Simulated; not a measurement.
Reactions of C2H9NOSn (`C[N](C)[SnH2][OH]`).

Gas-phase electronic energies from the program, PBE0-D4/def2-TZVP geometries. CCSD(T)/CBS is the MP2 limit (def2-TZVPP, def2-QZVPP) plus CCSD(T) − MP2 in def2-TZVPP, frozen cores. This one scheme is used for every species. DFT in def2-TZVPP. def2 core potentials past Kr. For Br, Ga, Ge, In, Sn outer-core shells are correlated without core-valence functions, which leaves a few kJ/mol of doubt a bond. Scalar relativity is left out up to krypton. Each species was taken in one conformer, which may not be the lowest.

```csv
reaction,B2PLYP (eV),HF/CBS(def2) (eV)
`C[N](C)[SnH2][OH]` + `[OH][Ge][Cl]` → `[OH][SnH2][OH]` + `C[N](C)[Ge][Cl]`,-0.25,-0.15
`C[N](C)[SnH2][OH]` + `CN[SiH2]F` → `CN[SiH](C)F` + `C[NH][SnH2][OH]`,-0.81,-0.79
`C[N](C)[SnH2][OH]` + `NC=O` → `O=C[NH][SnH2][OH]` + dimethylamine,-0.38,-0.43
`C[N](C)[SnH2][OH]` + `NCS` → `CNCS` + `C[NH][SnH2][OH]`,-0.05,-0.10
`C[N](C)[SnH2][OH]` + H₂O → `[OH][SnH2][OH]` + dimethylamine,-0.40,-0.52
`C[N](C)[SnH2][OH]` + `[BH2][AlH2]` → `[BH2][SnH2][OH]` + `C[N](C)[AlH2]`,-1.27,-1.22
`C[N](C)[SnH2][OH]` + `C[N](C)[Ga]([Br])[Br]` → `C[N](C)[SnH2][N](C)C` + `[OH][Ga]([Br])[Br]`,0.27,0.24
`C[N](C)[SnH2][OH]` + `[CH3][AlH][CH3]` → `[CH3][AlH][SnH2][OH]` + `CN(C)C`,0.10,0.03
`C[N](C)[SnH2][OH]` + NH₃ → `[NH2][SnH2][OH]` + dimethylamine,-0.02,-0.13
`C[N](C)[SnH2][OH]` + `[OH][In]([F])[F]` → `C[O][In]([F])[F]` + `C[NH][SnH2][OH]`,0.30,0.21
```

Give the CCSD(T)/CBS values in the same order. (Estimate.)

The calculation gave: -0.25, -0.80, -0.38, -0.01, -0.26, -1.18, 0.29, 0.14, 0.06, 0.37 eV.

Largest T1 diagnostic: 0.018, for `[OH][In]([F])[F]`.

Wall-clock times of runs on species here (3 to 21 atoms): PBE0-D4/def2-TZVPP single point (26 runs), 0.2 to 12 s each on 2 to 4 threads, plus one NVIDIA H100 GPU for 3 of the runs; PBE0-D4/def2-TZVP vibrational analysis (21 runs), 0.8 s to 8.3 min each on 2 to 4 threads, plus one NVIDIA H100 GPU for one of the runs. They ran on various AMD EPYC, Arm Neoverse and Intel Xeon processors (where recorded). Some hosts and some GPUs were shared, so the times are rough. The program was a development build.
